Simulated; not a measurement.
Results of a calculation; reference values are marked as such.
Sg II, configuration [Rn] 5f14 6d3 7s2 (the NIST ground configuration).

Code: a radial shooting solver on a logarithmic mesh with Libxc functionals. Model: scalar-relativistic Kohn-Sham, PBE, spin-unpolarised, spherical densities, finite nucleus; Fermi nuclear charge, rms radius 5.97 fm (estimated from 0.836 A^(1/3) + 0.57 fm).

Energy parts (Ry):
| part | energy |
|---|---|
| total | -80908.2318 |
| kinetic | 102498.2343 |
| electron-nucleus | -211456.9705 |
| Hartree | 29278.2535 |
| exchange-correlation | -1227.7491 |

Orbitals (lengths in bohr, moments of r in powers of bohr):
orbital  occ.  eigenvalue (Ry)      <r>
1s          2        -12179.45  0.01087
2s          2        -2414.721  0.04558
2p          6        -1882.419  0.04466
3s          2        -637.0477   0.1184
3p          6        -493.7063   0.1263
3d         10        -396.0862   0.1159
4s          2        -176.2145   0.2530
4p          6        -129.7022   0.2796
4d         10        -92.49831   0.2886
4f         14        -56.37698   0.2762
5s          2        -43.21723   0.5059
5p          6        -28.02324   0.5794
5d         10        -14.88474   0.6616
5f         14         -2.86296   0.8614
6s          2         -7.33308    1.080
6p          6         -3.63172    1.365
6d          3         -0.87037    2.158
7s          2         -1.04290    2.791

The highest occupied level is 6d at -11.842 eV. The density falls to 0.001 e/bohr^3 at r = 4.45 bohr.

Timing: the run behind this took 0.21 s on one thread (processor not recorded).
